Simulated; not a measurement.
Values are calculated unless marked as measured or tabulated.
Fr-, 88 electrons, occupied as [Rn] 7s2. Code: a radial shooting solver on a logarithmic mesh with Libxc functionals. Model: scalar-relativistic Kohn-Sham, PBE, spin-polarised, spherical densities, point nucleus; hard spherical wall at 3 bohr.

Unscreened Slater integrals over Kohn-Sham orbitals (hartree). They are taken over the spin-up orbitals. Empty in this configuration: 6d.

F0(7s,7s): 0.48458
F0(7s,6p): 0.48570
G1(7s,6p): 0.071437
F0(7s,6s): 0.50541
G0(7s,6s): 0.049580
F0(7s,5d): 0.59038
G2(7s,5d): 0.076022
F0(7s,6d): 0.47599
G2(7s,6d): 0.10917
F0(6p,6p): 0.49894
F2(6p,6p): 0.29262
F0(6p,6s): 0.51738
G1(6p,6s): 0.35109
F0(6p,5d): 0.57949
F2(6p,5d): 0.21974
G1(6p,5d): 0.082155
G3(6p,5d): 0.075862
F0(6p,6d): 0.48504
F2(6p,6d): 0.27093
G1(6p,6d): 0.30139
G3(6p,6d): 0.20608
F0(6s,6s): 0.54155
F0(6s,5d): 0.62256
G2(6s,5d): 0.12810
F0(6s,6d): 0.50024
G2(6s,6d): 0.19068
F0(5d,5d): 0.84846
F2(5d,5d): 0.44642
F4(5d,5d): 0.30056
F0(5d,6d): 0.56582
F2(5d,6d): 0.20386
F4(5d,6d): 0.11029
G0(5d,6d): 0.053278
G2(5d,6d): 0.073583
G4(5d,6d): 0.063852
F0(6d,6d): 0.47585
F2(6d,6d): 0.26556
F4(6d,6d): 0.19274

Run time: the run behind this took 0.25 s of wall time on one thread (processor not recorded).
